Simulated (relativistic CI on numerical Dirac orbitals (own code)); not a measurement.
## Hyperfine structure of W3+, mass number 183

Calculated at this level of theory: Dirac-Coulomb-Breit CI, orbitals from a KLI potential per configuration, model QED, valence Slater integrals scaled by 0.85, P86 correlation energy added to each configuration (own radial code, finite nucleus).

Configurations in the expansion (outside the closed core [Kr] 4d10 4f14 5s2): 5p6 5d3, 5p6 5d2 6s, 5p6 5d 6s2, 5p6 5d2 6p, 5p6 5d2 5f, 5p6 5d 6s 6p, 5p6 5d2 5g, 5p6 5d2 6d, 5p6 5d2 7s, 5p6 5d 5f2, 5p6 5d2 7p, 5p6 5d 6p2, 5p5 5d4, 5p6 5d2 7d, 5p6 5d 6s 7s, 5p6 5d2 6f. Levels of other configurations are missing.

Nuclear spin I = 1/2, μ = 0.11739 μN (tables of Stone and Pyykkö). The electronic factors are computed for point nuclear moments, without core polarisation, which can matter for s and p electrons and can dominate for d and f shells.

```tsv
Level	E (cm⁻¹)	A (MHz)
5p6 5d3 4F_3/2	0.0	314
5p6 5d3 4F_5/2	2986.3	182.2
5p6 5d3 4F_7/2	5901.0	152.2
5p6 5d3 4F_9/2	8408.9	159.7
5p6 5d3 4P_1/2	11760.3	-127.3
5p6 5d3 2G_7/2	14854.4	197.5
5p6 5d3 2H_9/2	15748.7	190.2
5p6 5d3 4P_5/2	16539.2	51.26
```

Levels with J = 0, under 50 % of one LS term, or S terms without an open s electron are left out. Small factors come from cancelling terms and can be off by tens of per cent or more.

Correlation outside the listed configurations is missing or only estimated. Rates and lifetimes follow the computed energies, as ν³ (E1, M1) or ν⁵ (E2), and can be off by large factors. Over the whole run, shown here or not, 43 excited levels up to 116110 cm⁻¹ could be paired with measured ones (the extract of the measured tables used here holds 67 up to that energy). Computed and measured energies differ by 2896 cm⁻¹ on average and 24686 at most. Of these pairs 14 are doubtful; for the other 29 the mean difference is 2464 cm⁻¹ and the largest 6785. Even a pair in which no doubt was found can be wrongly paired or wrongly tabulated, most likely where its miss stands apart from the others of its configuration. Levels without a partner can miss by more.

The 5 pairs that miss most, in cm⁻¹ above the ground level. Purity is the weight of the leading LS term in the computed level. A pair is called doubtful where the pairing or the tabulated value may be wrong.

| Level | Measured | Computed | Miss | Purity (%) | Paired by | Pairing |
| --- | --- | --- | --- | --- | --- | --- |
| 5p6 5d3 2D_3/2 | 18519 | 43205 | +24686 | 98 | term and order | doubtful: the name repeats in the configuration |
| 5p6 5d2 6s 2P_1/2 | 59628 | 63877 | +4249 | 89 | term | no doubt found |
| 5p6 5d 6s2 2D_3/2 | 87172 | 93957 | +6785 | 94 | term | no doubt found |
| 5p6 5d 6s2 2D_5/2 | 94725 | 100943 | +6218 | 95 | term | no doubt found |
| 5p6 5d2 6p 2G°_7/2 | 108872 | 113464 | +4592 | 56 | term and parent | doubtful: the computed level holds only 56 % of that term |

Measured levels: as listed in J. Phys. B 45, 035001 (2012).

(1) Give the hyperfine levels of 5p6 5d3 4F_3/2 relative to its centre of gravity.

Results:

(1) With K = F(F + 1) − I(I + 1) − J(J + 1), E = AK/2: F = 1: -392.5, F = 2: 235.5 MHz.

LS names give the leading component of a level, which can be under half, so a name can repeat, a term be missing and a line seem to break the LS rules.

Time and hardware: the run behind this took 2.2 s (wall time) on one thread (processor not recorded).
